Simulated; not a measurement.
Results of a calculation; reference values are marked as such.
Q: The table gives one normalised radial function P(r) = r R(r) (large component) of Og19+ in [Rn] 5f(5/2: 6, 7/2: 7) (r in bohr). Code: a radial shooting solver on a logarithmic mesh with Libxc functionals. Model: Dirac Kohn-Sham, PBE, spin-unpolarised, spherical densities, finite nucleus; Fermi nuclear charge, rms radius 6.14 fm (estimated from 0.836 A^(1/3) + 0.57 fm).

| r | P |
|---|---|
| 0.001999 | 0.0004 |
| 0.00229 | 0.0006 |
| 0.002645 | 0.0009 |
| 0.00303 | 0.0013 |
| 0.0035 | 0.0020 |
| 0.004009 | 0.0028 |
| 0.00463 | 0.0042 |
| 0.005305 | 0.0060 |
| 0.006127 | 0.0088 |
| 0.007019 | 0.0126 |
| 0.008106 | 0.0183 |
| 0.009362 | 0.0263 |
| 0.01073 | 0.0370 |
| 0.01239 | 0.0524 |
| 0.01419 | 0.0723 |
| 0.01639 | 0.1005 |
| 0.01878 | 0.1355 |
| 0.02169 | 0.1832 |
| 0.02484 | 0.2395 |
| 0.02869 | 0.3116 |
| 0.03287 | 0.3906 |
| 0.03796 | 0.4823 |
| 0.04349 | 0.5697 |
| 0.05023 | 0.6515 |
| 0.05755 | 0.7034 |
| 0.06646 | 0.7111 |
| 0.07614 | 0.6537 |
| 0.08794 | 0.5070 |
| 0.1007 | 0.2816 |
| 0.1164 | -0.0355 |
| 0.1333 | -0.3729 |
| 0.154 | -0.7053 |
| 0.1778 | -0.9281 |
| 0.2037 | -0.9634 |
| 0.2352 | -0.7669 |
| 0.2695 | -0.3661 |
| 0.3113 | 0.2151 |
| 0.3566 | 0.7966 |
| 0.4118 | 1.3049 |
| 0.4718 | 1.5786 |
| 0.5449 | 1.6062 |
| 0.6243 | 1.4185 |
| 0.721 | 1.0859 |
| 0.826 | 0.7435 |
| 0.954 | 0.4331 |
| 1.093 | 0.2253 |
| 1.262 | 0.0953 |
| 1.446 | 0.0354 |
| 1.67 | 0.0100 |
| 1.913 | 0.0024 |
| 2.21 | 0.0004 |
| 2.532 | 0.0001 |
| 2.924 | 0.0000 |

Which n and l does it have? It may be an empty orbital.

A: n = 5, l = 2: the number of nodes gives n - l - 1 = 2, the rise at small r points to l (this Dirac orbital starts outside the nucleus as r^gamma with gamma = sqrt((l + 1)^2 - (Z/c)^2) = 2.87; the j = 5/2 orbital of l + 1 starts with the same power, but with a smaller coefficient, and then steepens), and the extent must fit the shell. The curve is that of 5d5/2; the two j differ most near the nucleus, where j = l - 1/2 has the larger amplitude, and in heavy atoms j = l - 1/2 is also the more compact. 5d5/2: eigenvalue -727.70 eV, 2 radial nodes at r = 0.115, 0.296 bohr, <r> = 0.540 bohr, 90 % of the charge inside 0.773 bohr.

The calculation behind this took 0.35 s (wall time) on one thread (processor not recorded).
